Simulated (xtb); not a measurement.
xtb input (GFN2-xTB):

```bash
xtb mol.xyz --gfn 2 --ohess tight --chrg -1 --uhf 0
```
mol.xyz:
```
5

B     -0.61413332    -0.30230796    -0.82449769
O     -0.52060029     1.05503417    -0.73147227
H      0.06290667     1.40545661    -0.07432583
Se     0.20385089    -1.56072295     0.36831256
H      0.90386745    -0.60796055     1.23848438
```

Output:

```
-----------------------------------------------------------
     |                   =====================                   |
     |                           x T B                           |
     |                   =====================                   |
     |                         S. Grimme                         |
     |          Mulliken Center for Theoretical Chemistry        |
     |                    University of Bonn                     |
      -----------------------------------------------------------

   xtb is free software: you can redistribute it and/or modify it under
   the terms of the GNU Lesser General Public License as published by
   the Free Software Foundation, either version 3 of the License, or
   (at your option) any later version.

   xtb is distributed in the hope that it will be useful,
   but WITHOUT ANY WARRANTY; without even the implied warranty of
   MERCHANTABILITY or FITNESS FOR A PARTICULAR PURPOSE.  See the
   GNU Lesser General Public License for more details.

   Cite this work as:
   * C. Bannwarth, E. Caldeweyher, S. Ehlert, A. Hansen, P. Pracht,
     J. Seibert, S. Spicher, S. Grimme, WIREs Comput. Mol. Sci., 2020, 11,
     e01493. DOI: 10.1002/wcms.1493

   for GFN2-xTB:
   * C. Bannwarth, S. Ehlert and S. Grimme., J. Chem. Theory Comput., 2019,
     15, 1652-1671. DOI: 10.1021/acs.jctc.8b01176
   for GFN1-xTB:
   * S. Grimme, C. Bannwarth, P. Shushkov, J. Chem. Theory Comput., 2017,
     13, 1989-2009. DOI: 10.1021/acs.jctc.7b00118
   for GFN0-xTB:
   * P. Pracht, E. Caldeweyher, S. Ehlert, S. Grimme, ChemRxiv, 2019, preprint.
     DOI: 10.26434/chemrxiv.8326202.v1
   for GFN-FF:
   * S. Spicher and S. Grimme, Angew. Chem. Int. Ed., 2020, 59, 15665-15673.
     DOI: 10.1002/anie.202004239

   for ALPB and GBSA implicit solvation:
   * S. Ehlert, M. Stahn, S. Spicher, S. Grimme, J. Chem. Theory Comput.,
     2021, 17, 4250-4261. DOI: 10.1021/acs.jctc.1c00471

   for ddCOSMO and CPCM-X implicit solvation:
   * M. Stahn, S. Ehlert, S. Grimme, J. Phys. Chem. A,
     2023, XX, XXXX-XXXX. DOI: 10.1021/acs.jpca.3c04382

   for DFT-D4:
   * E. Caldeweyher, C. Bannwarth and S. Grimme, J. Chem. Phys., 2017,
     147, 034112. DOI: 10.1063/1.4993215
   * E. Caldeweyher, S. Ehlert, A. Hansen, H. Neugebauer, S. Spicher,
     C. Bannwarth and S. Grimme, J. Chem. Phys., 2019, 150, 154122.
     DOI: 10.1063/1.5090222
   * E. Caldeweyher, J.-M. Mewes, S. Ehlert and S. Grimme, Phys. Chem. Chem. Phys.
     2020, 22, 8499-8512. DOI: 10.1039/D0CP00502A

   for sTDA-xTB:
   * S. Grimme and C. Bannwarth, J. Chem. Phys., 2016, 145, 054103.
     DOI: 10.1063/1.4959605

   in the mass-spec context:
   * V. Asgeirsson, C. Bauer and S. Grimme, Chem. Sci., 2017, 8, 4879.
[...]

           -------------------------------------------------
          |                Geometry Summary                 |
           -------------------------------------------------

      molecular mass/u    :      107.7857030
   center of mass at/Å    :       -0.3866998      -1.3450316      -0.4303082
  moments of inertia/u·Å² :        0.8065486E+01   0.1327800E+03   0.1408455E+03
rotational constants/cm⁻¹ :        0.2090095E+01   0.1269591E+00   0.1196888E+00

 * 4 selected distances

     #   Z          #   Z                                           value/Å
     1   5 B        2   8 O                                       1.3556998
     2   8 O        3   1 H                                       0.9551293 (min)
     1   5 B        4  34 Se                                      1.8695709 (max)
     1   5 B        5   1 H                                       1.1941411

 * 4 distinct bonds (by element types)

   Z      Z             #   av. dist./Å        max./Å        min./Å
   1 H    5 B           1     1.1941411     1.1941411     1.1941411
   1 H    8 O           1     0.9551293     0.9551293     0.9551293
   5 B    8 O           1     1.3556998     1.3556998     1.3556998
   5 B   34 Se          1     1.8695709     1.8695709     1.8695709

           -------------------------------------------------
          |               Frequency Printout                |
           -------------------------------------------------
 projected vibrational frequencies (cm⁻¹)
eigval :       -0.00    -0.00    -0.00     0.00     0.00     0.00
eigval :      307.14   461.43   650.64   752.08   979.40  1103.82
eigval :     1186.05  2387.21  3632.33
 reduced masses (amu)
   1: 62.20   2: 51.72   3: 48.32   4: 57.23   5: 22.99   6:  9.17   7: 24.68   8:  2.67
   9: 17.00  10:  4.86  11:  3.90  12:  7.49  13:  7.55  14:  1.70  15:  1.88
 IR intensities (km·mol⁻¹)
   1: 15.73   2:  8.20   3:  6.64   4: 19.22   5:  1.65   6: 10.07   7:  3.11   8: 39.22
   9: 53.85  10:223.35  11:242.31  12: 88.07  13:611.82  14:392.02  15: 12.82
 Raman intensities (Ä⁴*amu⁻¹)
   1:  0.00   2:  0.00   3:  0.00   4:  0.00   5:  0.00   6:  0.00   7:  0.00   8:  0.00
   9:  0.00  10:  0.00  11:  0.00  12:  0.00  13:  0.00  14:  0.00  15:  0.00
 output can be read by thermo (or use thermo option).
 writing <g98.out> molden fake output.
Molecule has the following symmetry elements: (sigma)
It seems to be the Cs point group
Note: The following floating-point exceptions are signalling: IEEE_UNDERFLOW_FLAG IEEE_DENORMAL
normal termination of xtb
 recommended (thermochemical) frequency scaling factor: 1.0
           -------------------------------------------------
          |             Thermodynamic Functions             |
           -------------------------------------------------

cs  symmetry found (for desy threshold:  0.10E+00) used in thermo

          ...................................................
          :                      SETUP                      :
          :.................................................:
          :  # frequencies                           9      :
          :  # imaginary freq.                       0      :
          :  linear?                             false      :
          :  only rotor calc.                    false      :
          :  symmetry                               cs      :
          :  rotational number                       1      :
          :  scaling factor                  1.0000000      :
          :  rotor cutoff                   50.0000000 cm⁻¹ :
          :  imag. cutoff                  -20.0000000 cm⁻¹ :
          :.................................................:

    mode    ω/cm⁻¹     T·S(HO)/kcal·mol⁻¹    T·S(FR)/kcal·mol⁻¹   T·S(vib)
   ------------------------------------------------------------------------
   ------------------------------------------------------------------------

   temp. (K)  partition function   enthalpy   heat capacity  entropy
                                   cal/mol     cal/K/mol   cal/K/mol   J/K/mol
 298.15  VIB   1.58                  612.080      5.549      2.968
         ROT  0.297E+05              888.752      2.981     23.445
         INT  0.470E+05             1500.833      8.530     26.413
         TR   0.108E+28             1481.254      4.968     39.923
         TOT                        2982.0865    13.4978    66.3362   277.5508

       T/K    H(0)-H(T)+PV         H(T)/Eh          T*S/Eh         G(T)/Eh
   ------------------------------------------------------------------------
    298.15    0.475226E-02    0.308603E-01    0.315185E-01   -0.658194E-03
   ------------------------------------------------------------------------

         :::::::::::::::::::::::::::::::::::::::::::::::::::::
         ::                  THERMODYNAMIC                  ::
         :::::::::::::::::::::::::::::::::::::::::::::::::::::
         :: total free energy          -9.807542906130 Eh   ::
         ::.................................................::
         :: total energy               -9.806884712460 Eh   ::
         :: zero point energy           0.026108039308 Eh   ::
         :: G(RRHO) w/o ZPVE           -0.026766232978 Eh   ::
         :: G(RRHO) contrib.           -0.000658193670 Eh   ::
         :::::::::::::::::::::::::::::::::::::::::::::::::::::

optimized geometry written to: xtbopt.xyz

           -------------------------------------------------
          | TOTAL ENERGY               -9.806884712460 Eh   |
          | TOTAL ENTHALPY             -9.776024415878 Eh   |
          | TOTAL FREE ENERGY          -9.807542906130 Eh   |
          | GRADIENT NORM               0.000142019874 Eh/α |
          | HOMO-LUMO GAP               4.442057284612 eV   |
           -------------------------------------------------

------------------------------------------------------------------------
------------------------------------------------------------------------
 total:
 SCF:
 ANC optimizer:
 analytical hessian:
```
